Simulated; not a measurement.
Values are calculated unless marked as measured or tabulated.
Neutral curium, 96 electrons, occupied as [Rn] 5f7 6d1 7s2.

Code: a radial shooting solver on a logarithmic mesh with Libxc functionals. Model: Dirac Kohn-Sham, Slater X-alpha with alpha = 0.667, spin-unpolarised, spherical densities, finite nucleus; open shells fill j = l - 1/2 first; Fermi nuclear charge, rms radius 5.8153 fm.

Energy parts (hartree):
part                   energy
total             -31314.1165
kinetic            39224.2312
electron-nucleus  -81650.0399
Hartree            11604.2094
exchange            -492.5173

Orbitals (lengths in bohr, moments of r in powers of bohr; <r^-3> diverges for s and p1/2; r(90%) holds 90 % of the orbital's charge):
[
 {"orbital": "1s1/2", "occ.": "2", "eigenvalue (hartree)": "-4713.684", "r(90%)": "0.0238", "<r^-3>": "-"},
 {"orbital": "2s1/2", "occ.": "2", "eigenvalue (hartree)": "-894.9846", "r(90%)": "0.0840", "<r^-3>": "-"},
 {"orbital": "2p1/2", "occ.": "2", "eigenvalue (hartree)": "-865.6531", "r(90%)": "0.0725", "<r^-3>": "-"},
 {"orbital": "2p3/2", "occ.": "4", "eigenvalue (hartree)": "-691.6802", "r(90%)": "0.0868", "<r^-3>": "41270"},
 {"orbital": "3s1/2", "occ.": "2", "eigenvalue (hartree)": "-229.0245", "r(90%)": "0.204", "<r^-3>": "-"},
 {"orbital": "3p1/2", "occ.": "2", "eigenvalue (hartree)": "-215.3552", "r(90%)": "0.196", "<r^-3>": "-"},
 {"orbital": "3p3/2", "occ.": "4", "eigenvalue (hartree)": "-174.8303", "r(90%)": "0.223", "<r^-3>": "10430"},
 {"orbital": "3d3/2", "occ.": "4", "eigenvalue (hartree)": "-152.9832", "r(90%)": "0.199", "<r^-3>": "1865"},
 {"orbital": "3d5/2", "occ.": "6", "eigenvalue (hartree)": "-144.9573", "r(90%)": "0.206", "<r^-3>": "1398"},
 {"orbital": "4s1/2", "occ.": "2", "eigenvalue (hartree)": "-59.78767", "r(90%)": "0.428", "<r^-3>": "-"},
 {"orbital": "4p1/2", "occ.": "2", "eigenvalue (hartree)": "-53.49444", "r(90%)": "0.430", "<r^-3>": "-"},
 {"orbital": "4p3/2", "occ.": "4", "eigenvalue (hartree)": "-42.69340", "r(90%)": "0.482", "<r^-3>": "2816"},
 {"orbital": "4d3/2", "occ.": "4", "eigenvalue (hartree)": "-32.63188", "r(90%)": "0.487", "<r^-3>": "477.4"},
 {"orbital": "4d5/2", "occ.": "6", "eigenvalue (hartree)": "-30.67413", "r(90%)": "0.502", "<r^-3>": "347.7"},
 {"orbital": "4f5/2", "occ.": "6", "eigenvalue (hartree)": "-17.41248", "r(90%)": "0.502", "<r^-3>": "88.19"},
 {"orbital": "4f7/2", "occ.": "8", "eigenvalue (hartree)": "-16.88383", "r(90%)": "0.509", "<r^-3>": "82.05"},
 {"orbital": "5s1/2", "occ.": "2", "eigenvalue (hartree)": "-13.57639", "r(90%)": "0.866", "<r^-3>": "-"},
 {"orbital": "5p1/2", "occ.": "2", "eigenvalue (hartree)": "-11.03737", "r(90%)": "0.903", "<r^-3>": "-"},
 {"orbital": "5p3/2", "occ.": "4", "eigenvalue (hartree)": "-8.33133", "r(90%)": "1.02", "<r^-3>": "702.0"},
 {"orbital": "5d3/2", "occ.": "4", "eigenvalue (hartree)": "-4.59248", "r(90%)": "1.15", "<r^-3>": "100.4"},
 {"orbital": "5d5/2", "occ.": "6", "eigenvalue (hartree)": "-4.18885", "r(90%)": "1.19", "<r^-3>": "71.84"},
 {"orbital": "6s1/2", "occ.": "2", "eigenvalue (hartree)": "-1.98984", "r(90%)": "1.92", "<r^-3>": "-"},
 {"orbital": "6p1/2", "occ.": "2", "eigenvalue (hartree)": "-1.23843", "r(90%)": "2.17", "<r^-3>": "-"},
 {"orbital": "6p3/2", "occ.": "4", "eigenvalue (hartree)": "-0.80365", "r(90%)": "2.57", "<r^-3>": "105.6"},
 {"orbital": "5f5/2", "occ.": "6", "eigenvalue (hartree)": "-0.21365", "r(90%)": "1.98", "<r^-3>": "8.924"},
 {"orbital": "5f7/2", "occ.": "1", "eigenvalue (hartree)": "-0.16312", "r(90%)": "2.07", "<r^-3>": "8.005"},
 {"orbital": "7s1/2", "occ.": "2", "eigenvalue (hartree)": "-0.13831", "r(90%)": "5.79", "<r^-3>": "-"},
 {"orbital": "6d3/2", "occ.": "1", "eigenvalue (hartree)": "-0.05429", "r(90%)": "5.22", "<r^-3>": "5.214"},
 {"orbital": "6d5/2", "occ.": "0", "eigenvalue (hartree)": "-0.03503", "r(90%)": "5.91", "<r^-3>": "3.190"}
]

The highest occupied level is 6d3/2 at -1.477 eV. For comparison, the ionisation energy in NIST's Atomic Spectra Database is 5.992 eV (measured). In exact Kohn-Sham theory the highest level is minus the ionisation energy, but local and semilocal functionals leave it too shallow, through self-interaction and a potential that decays too fast; potentials with the right tail come closer.

Beside tabulated values, note that spin-unpolarised runs miss the spin-polarisation part of the exchange energy of open shells.

The run behind this took 0.28 s (wall time) on one thread (processor not recorded).
